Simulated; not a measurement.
Program: an electronic-structure code. Geometries: PBE0-D4/def2-TZVP. ΔE: electronic, gas phase. CCSD(T)/CBS is the MP2 limit (def2-TZVPP, def2-QZVPP) plus CCSD(T) − MP2 in def2-TZVPP, frozen cores. Functionals use def2-TZVPP. For Br outer-core shells are correlated without core-valence functions, which leaves a few kJ/mol of doubt a bond. Scalar relativity is left out up to krypton. One conformer a species, not always the lowest.

Consider the redistribution: `COBBr` + `CB(Cl)Br` → `COB(Br)Br` + `CBCl`.

| level | ΔE (kJ/mol) |
| --- | --- |
| LDA (SPW92) | 10.6 |
| revPBE-D4 | 10.5 |
| BHLYP-D4 | 9.7 |
| ωB97M-V | 11.0 |
| PBE | 12.6 |
| revPBE | 13.5 |
| BLYP | 13.2 |
| SCS-MP2/def2-QZVPP | 10.9 |

(1) What does CCSD(T)/CBS give? (Estimate.)

Largest T1 diagnostic among the species: 0.011.

## Answers

(1) Computed: +10.8 kJ/mol. The listed levels differ from it by -0.2, -0.3, -1.1, 0.2, 1.8, 2.7, 2.4, 0.1 kJ/mol.

Leaving LDA and LC-ωPBE aside and taking each functional with its dispersion term where it has one, the values, not all of them listed here, spread over 2.3 kJ/mol, from BHLYP-D4 to B2PLYP.

CCSD(T)/CBS has its own doubt, a few kJ/mol and more with outer-core shells, so smaller differences from it don't rank the levels.

Wall-clock times of runs on species here (7 to 8 atoms): revPBE-D4/def2-TZVPP single point (4 runs), 1 to 3.1 s each on 2 to 4 threads; LC-wPBE/def2-TZVPP single point, 5 s on 2 threads; MP2/def2-QZVPP single point (3 runs), 9 to 23 s each on 2 to 4 threads; PBE0-D4/def2-TZVP vibrational analysis (4 runs), 51 s to 3.1 min each on 2 to 4 threads. The processor wasn't recorded. The program was a development build.
